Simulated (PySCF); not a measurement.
PySCF input for Sc2(mu-Cl)2(Cl)4 (Cl6Sc2), SMILES [Cl][Sc]([Cl])[Cl].[Cl][Sc]([Cl])[Cl] (of the two monomers; the molecule is their bridged dimer), neutral, multiplicity 1, B3LYP-D3(BJ)/def2-SVP. Coordinates come from a B3LYP-D3(BJ)/def2-SVP optimisation.

```python
import numpy as np
from pyscf import gto, scf, dft, df
from pyscf.hessian import thermo

mol = gto.M(
    atom='''
    Sc   -0.00000000   -0.00000001    1.78670082
    Sc    0.00000000    0.00000001   -1.78670082
    Cl   -1.72916926   -0.00000000   -0.00000000
    Cl   -0.00000000    1.91522992    2.97959519
    Cl    0.00000000   -1.91522992    2.97959519
    Cl    1.72916926    0.00000000    0.00000000
    Cl   -0.00000000    1.91522992   -2.97959519
    Cl    0.00000000   -1.91522992   -2.97959519
    ''',
    basis='def2-SVP',
    charge=0,
    spin=0,
    max_memory=1600,
    verbose=3,
)
mf = dft.RKS(mol, xc='b3lyp').density_fit(auxbasis='def2-universal-jkfit')
mf.disp = 'd3bj'
mf.grids.level = 3
mf.conv_tol = 1e-11
mf.max_cycle = 100
mf.kernel()

# analytic Hessian; the response equations are solved on a coarser grid
h, args, fine = mf.Hessian(), (mf.mo_energy, mf.mo_coeff, mf.mo_occ), mf.grids
h.max_memory = max(150, 2.5e-5 * df.make_auxmol(mol, mf.with_df.auxbasis).nao * mol.nelec[0] * (mol.nelec[0] + mol.nao))  # MB; small integral blocks
h1ao = h.make_h1(mf.mo_coeff, mf.mo_occ)
mf.grids = dft.Grids(mol).set(level=1).build(with_non0tab=True)
mo1, mo_e1 = h.solve_mo1(*args, h1ao)
mf.grids = fine
hess = h.hess_elec(*args, mo1, mo_e1, h1ao) + h.hess_nuc()
if mf.do_disp():
    hess += h.get_dispersion()
for i in range(mol.natm):  # the analytic DFT Hessian lacks the response of the grid: restore translational invariance
    hess[i, i] -= hess[i].sum(axis=0)
hess = (hess + hess.transpose(1, 0, 3, 2)) / 2
vib = thermo.harmonic_analysis(mol, hess, imaginary_freq=False)
thermo.dump_normal_mode(mol, vib)
th = thermo.thermo(mf, vib['freq_au'][vib['freq_au'] > 0], 298.15, 101325)
thermo.dump_thermo(mol, th)
g0 = mf.nuc_grad_method().set(verbose=0).kernel()

# dipole derivatives [dipole axis, atom, xyz] from the same response
r, irp = mol.intor('int1e_r'), mol.intor('int1e_irp').reshape(3, 3, mol.nao, mol.nao)
sl, dm0, ok = mol.aoslice_by_atom(), np.array(mf.make_rdm1()), []
dmu = np.einsum('a,xt->xat', mol.atom_charges(), np.eye(3))
for a, (_, _, p0, p1) in enumerate(sl):
    dmu[:, a] += 2 * np.einsum('xtij,ij->xt', irp[:, :, :, p0:p1], dm0.reshape(-1, mol.nao, mol.nao).sum(0)[:, p0:p1])
    for u, c, occ, f in [(mo1, mf.mo_coeff, mf.mo_occ, 4)]:
        dmu[:, a] -= f * np.einsum('tui,xuv,vi->xt', u[a], r, c[:, occ > 0], optimize=True)
L = vib['norm_mode']
ir = 974.8801 * (np.einsum('xat,kat->kx', dmu, L) ** 2).sum(1)       # km/mol
apt = np.einsum('xax->a', dmu) / 3
print('mode   freq/cm-1   IR/(km/mol)')
for k, w in enumerate(vib['freq_wavenumber']):
    print(f'{k + 1:4d} {w:11.2f} {ir[k]:13.3f}')
print('max |gradient| / (hartree/bohr):', abs(g0).max())
print('APT charges:', apt.round(4))
```

Output:

```
converged SCF energy = -4282.27870815596

WARN: DFTD3 does not support analytical Hessian, using finite difference


WARN: Mole.unit (angstrom) is changed to Bohr

Mode                                 0                   1                   2
Irrep
Freq [cm^-1]                       16.4236             43.4493             64.9543
Reduced mass [au]                  35.4977             35.4500             37.9162
Force const [Dyne/A]                0.0056              0.0394              0.0943
Char temp [K]                      23.6299             62.5139             93.4547
Normal mode                   x     y     z       x     y     z       x     y     z
       0  Sc                -0.00 -0.01 -0.00    0.00 -0.00  0.00    0.00  0.06 -0.00
       1  Sc                 0.00 -0.01 -0.00    0.00  0.00  0.00    0.00 -0.06  0.00
       2  Cl                -0.00 -0.05 -0.00    0.00  0.00 -0.00    0.00  0.00 -0.00
       3  Cl                 0.00  0.03 -0.07    0.08 -0.00 -0.00    0.00  0.02  0.07
       4  Cl                -0.00  0.03  0.07   -0.08 -0.00  0.00   -0.00  0.02 -0.07
       5  Cl                -0.00 -0.05 -0.00    0.00 -0.00  0.00    0.00  0.00 -0.00
       6  Cl                -0.00  0.03  0.07   -0.08  0.00 -0.00   -0.00 -0.02  0.07
       7  Cl                 0.00  0.03 -0.07    0.08  0.00  0.00    0.00 -0.02 -0.07
Mode                                 3                   4                   5
Irrep
Freq [cm^-1]                       67.3055             73.1504             78.9028
Reduced mass [au]                  37.0593             35.7374             35.4500
Force const [Dyne/A]                0.0989              0.1127              0.1300
Char temp [K]                      96.8376            105.2471            113.5235
Normal mode                   x     y     z       x     y     z       x     y     z
       0  Sc                -0.05  0.00 -0.00   -0.00  0.00  0.02   -0.00 -0.00 -0.00
       1  Sc                -0.05 -0.00  0.00   -0.00 -0.00 -0.02    0.00  0.00  0.00
       2  Cl                -0.06 -0.00  0.00    0.01 -0.00  0.00   -0.00  0.10 -0.00
       3  Cl                 0.06  0.00 -0.00    0.00 -0.03  0.07   -0.05 -0.00 -0.00
       4  Cl                 0.06 -0.00 -0.00    0.00  0.03  0.07    0.05 -0.00  0.00
       5  Cl                -0.06  0.00  0.00   -0.01 -0.00 -0.00   -0.00 -0.10  0.00
       6  Cl                 0.06  0.00  0.00    0.00 -0.03 -0.07   -0.05  0.00 -0.00
       7  Cl                 0.06 -0.00  0.00    0.00  0.03 -0.07    0.05  0.00  0.00
Mode                                 6                   7                   8
Irrep
Freq [cm^-1]                       93.0694             97.4161            114.2313
Reduced mass [au]                  38.5274             36.3067             36.4635
Force const [Dyne/A]                0.1966              0.2030              0.2803
Char temp [K]                     133.9061            140.1601            164.3535
Normal mode                   x     y     z       x     y     z       x     y     z
       0  Sc                 0.06  0.00 -0.00   -0.00 -0.00 -0.04    0.00 -0.04  0.00
       1  Sc                -0.06  0.00 -0.00    0.00 -0.00 -0.04   -0.00 -0.04  0.00
       2  Cl                 0.00  0.00  0.07   -0.00  0.00 -0.05    0.00  0.09  0.00
       3  Cl                -0.04 -0.00  0.00    0.00 -0.06  0.05   -0.00 -0.02 -0.04
       4  Cl                -0.04  0.00  0.00    0.00  0.06  0.05    0.00 -0.02  0.04
       5  Cl                -0.00 -0.00 -0.07    0.00  0.00 -0.05   -0.00  0.09  0.00
       6  Cl                 0.04  0.00  0.00   -0.00  0.06  0.05   -0.00 -0.02  0.04
       7  Cl                 0.04 -0.00  0.00   -0.00 -0.06  0.05    0.00 -0.02 -0.04
Mode                                 9                  10                  11
Irrep
Freq [cm^-1]                      155.8986            241.9214            274.2593
Reduced mass [au]                  38.4609             39.2602             36.7249
Force const [Dyne/A]                0.5507              1.3538              1.6275
Char temp [K]                     224.3034            348.0711            394.5980
Normal mode                   x     y     z       x     y     z       x     y     z
       0  Sc                -0.00 -0.00  0.06    0.07  0.00 -0.00    0.00 -0.00  0.04
       1  Sc                -0.00  0.00 -0.06   -0.07 -0.00 -0.00   -0.00 -0.00  0.04
       2  Cl                 0.06 -0.00 -0.00   -0.00 -0.00 -0.09    0.00 -0.00 -0.09
       3  Cl                 0.00  0.05  0.01   -0.00 -0.00 -0.00   -0.00  0.04  0.02
       4  Cl                 0.00 -0.05  0.01   -0.00  0.00 -0.00   -0.00 -0.04  0.02
       5  Cl                -0.06 -0.00  0.00   -0.00  0.00  0.09   -0.00  0.00 -0.09
       6  Cl                 0.00  0.05 -0.01    0.00  0.00 -0.00    0.00 -0.04  0.02
       7  Cl                 0.00 -0.05 -0.01    0.00 -0.00 -0.00    0.00  0.04  0.02
Mode                                12                  13                  14
Irrep
Freq [cm^-1]                      287.1301            329.2431            421.9485
Reduced mass [au]                  36.1103             39.6177             38.9694
Force const [Dyne/A]                1.7540              2.5303              4.0878
Char temp [K]                     413.1163            473.7076            607.0900
Normal mode                   x     y     z       x     y     z       x     y     z
       0  Sc                -0.00  0.00 -0.03   -0.07  0.00  0.00    0.00  0.00  0.07
       1  Sc                -0.00 -0.00  0.03   -0.07  0.00  0.00   -0.00  0.00  0.07
       2  Cl                 0.10 -0.00  0.00    0.08 -0.00 -0.00    0.00 -0.00 -0.02
       3  Cl                 0.00 -0.04 -0.02    0.01  0.00  0.00   -0.00 -0.05 -0.04
       4  Cl                 0.00  0.04 -0.02    0.01 -0.00  0.00   -0.00  0.05 -0.04
       5  Cl                -0.10 -0.00  0.00    0.08  0.00  0.00   -0.00 -0.00 -0.02
       6  Cl                 0.00 -0.04  0.02    0.01 -0.00  0.00    0.00  0.05 -0.04
       7  Cl                 0.00  0.04  0.02    0.01  0.00  0.00    0.00 -0.05 -0.04
Mode                                15                  16                  17
Irrep
Freq [cm^-1]                      449.4194            480.8670            488.0655
Reduced mass [au]                  39.6904             40.1486             40.2605
Force const [Dyne/A]                4.7232              5.4698              5.6505
Char temp [K]                     646.6145            691.8605            702.2176
Normal mode                   x     y     z       x     y     z       x     y     z
       0  Sc                -0.00 -0.00 -0.07    0.00 -0.08  0.00    0.00  0.08 -0.00
       1  Sc                -0.00  0.00  0.07    0.00  0.08 -0.00    0.00  0.08 -0.00
       2  Cl                 0.02 -0.00 -0.00   -0.00 -0.00 -0.00    0.00 -0.00  0.00
       3  Cl                 0.00  0.05  0.03    0.00  0.05  0.03   -0.00 -0.05 -0.03
       4  Cl                 0.00 -0.05  0.03   -0.00  0.05 -0.03    0.00 -0.05  0.03
       5  Cl                -0.02 -0.00 -0.00    0.00 -0.00 -0.00   -0.00 -0.00  0.00
       6  Cl                 0.00  0.05 -0.03   -0.00 -0.05  0.03   -0.00 -0.05  0.03
       7  Cl                 0.00 -0.05 -0.03    0.00 -0.05 -0.03    0.00 -0.05 -0.03
temperature 298.1500 [K]
pressure 101325.00 [Pa]
Rotational constants [GHz] 0.69029 0.28749 0.24461
Symmetry number 4
Zero-point energy (ZPE) 0.00861 [Eh]   22595.399 [J/mol]
                           tot       elec      trans        rot        vib
Entropy [J/mol/K]       519.428      0.000    179.990    127.213    212.226
Cv [J/mol/K]            157.749      0.000     12.472     12.472    132.805
Cp [J/mol/K]            166.063      0.000     20.786     12.472    132.805
Internal energy [J/mol]                      3718.434   3718.434  50288.623
Internal energy [Eh]   -4282.25672  -4282.27871
Enthalpy [J/mol]                             6197.391   3718.434  50288.623
Enthalpy [Eh]          -4282.25578
Gibbs free energy [J/mol]                  -47466.549 -34210.070 -12986.438
Gibbs free energy [Eh] -4282.31476
mode   freq/cm-1   IR/(km/mol)
   1       16.42         0.556
   2       43.45         0.000
   3       64.95         0.000
   4       67.31        15.355
   5       73.15         0.000
   6       78.90         0.000
   7       93.07         0.000
   8       97.42         3.432
   9      114.23         1.975
  10      155.90         0.000
  11      241.92         0.000
  12      274.26        93.858
  13      287.13         0.000
  14      329.24        81.951
  15      421.95       277.830
  16      449.42         0.000
  17      480.87         0.000
  18      488.07       275.729
max |gradient| / (hartree/bohr): 0.0001398028710041829
APT charges: [ 1.855   1.855  -0.6578 -0.5988 -0.5988 -0.6578 -0.5988 -0.5988]
```

The run converged.
